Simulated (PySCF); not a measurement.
Structure from NMR data

An unknown has the formula C₇H₁₂FN. Its calculated NMR data are:

1H NMR (300 MHz, computed): δ 5.74 (m, 1H), 5.46 (m, 1H), 5.39 (m, 1H), 3.98 (d, 2H), 2.33 (q, 2H), 1.20 (t, 3H), 0.62 (br s, 2H).

13C{1H} NMR (computed): δ 166.1 (C), 149.7 (C), 119.7 (CH2), 119.1 (CH), 43.1 (CH2), 31.4 (CH2), 18.7 (CH3).

A single conformation, fast rotation and ring inversion assumed for equivalent nuclei, in vacuum, non-relativistic. Geometry from GFN2-xTB; PBE0/pcSseg-1 with gauge-including orbitals; PySCF 2.14.0 with density-fitted response routines.

References, each an isolated molecule treated in the same way: TMS for 1H (31.72 ppm) and 13C (186.93 ppm).

Task: Which of these isomers gave the spectra?
A. CCC1=C(F)N(C)CC1
B. C=C(CC)/C(F)=C/CN
C. CN(/C=C\F)C1CCC1

Result: B. 

Rings plus π bonds: 2 (no ring in the answer). 7 carbon signals for 7 carbons: no two carbons are equivalent. Carbon types of the structure: 2 × C, 1 × CH, 3 × CH2, 1 × CH3, leaving 2 H on heteroatoms. δC 166.1, 149.7: fully substituted alkene carbon. δC 119.7: terminal =CH2 carbon; the olefinic region. δC 119.1: alkene CH; as expected for a trigonal carbon in a double bond. δC 43.1: allylic sp3 CH2 bonded to N; the inductive effect lowers its shielding. δH 2.33: hydrogen on an allylic sp3 CH2; allylic position.

The others: CCC1=C(F)N(C)CC1 would give 5 signals for carbon-bound and other non-exchanging H, not 6; CN(/C=C\F)C1CCC1 would give 6 carbon signals, not 7.

The OH or NH signal is concentration- and solvent-dependent in practice; the value given is the gas-phase one. Splittings by 19F in the carbon and heteronuclear signals aren't shown, as no couplings were computed. Shifts are as computed. Against solution values, carbons near 30 ppm lie about +3 ppm off and those near 130 ppm about +5 ppm. Of 1211 compounds with measured shifts, 218 miss one by over three times the rms of a fit or turn the order of signals round; such compounds aren't used in these exercises. No couplings were computed; multiplicities are counted from neighbouring protons, with m where these are inequivalent, close in shift, in a saturated or five-membered ring or joined by F or P, and br s for small geminal =CH2 splittings.

Cost: 3 timed runs behind this (PBE0/pcSseg-1 NMR shielding; inputs of 21 atoms) took 40 s to 3.1 min of wall time each, on one thread of various Arm Neoverse and Intel Xeon processors. The hosts were shared with other jobs, which can slow a run.
